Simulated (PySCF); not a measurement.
## FrF: from constants to spectrum

RHF-CCSD(T) constants of FrF, ¹Σ⁺ (singlet), closed shell (Fr cc-pVTZ-X2C, F cc-pVTZ-DK; spin-free X2C with a Gaussian nucleus (PySCF 2.14); masses 223.0197 and 18.9984 u):

| Item | Value |
| --- | --- |
| ωe | 357.2 cm⁻¹ |
| ωexe | 1.44 cm⁻¹ |
| Be | 0.16573 cm⁻¹ |
| αe | 0.000961 cm⁻¹ |
| D (centrifugal) | 1.43e-07 cm⁻¹ |
| De to Fr + F | 4.82 eV |

Task: Estimate the standard entropy (1 bar) and heat capacity of the ideal gas at 1000 K, rigid rotor with B0 and harmonic oscillator at the fundamental.

Result: Translation (Sackur–Tetrode, M = 242.02 u): 202.5 J/(mol K). Rotation: q = kT/(σB0) = 4210 with σ = 1, 77.7. Vibration: x = hcν0/kT = 0.510, 14.01. S° = 294.2 J/(mol K); Cp = 7R/2 + 8.14 = 37.2 J/(mol K).

Correlated steps freeze 35 core orbitals. Spin–orbit coupling is left out, which matters for elements this heavy, above all for dissociation energies. Where the molecule has an RHF reference, its open-shell atoms are computed with UHF.
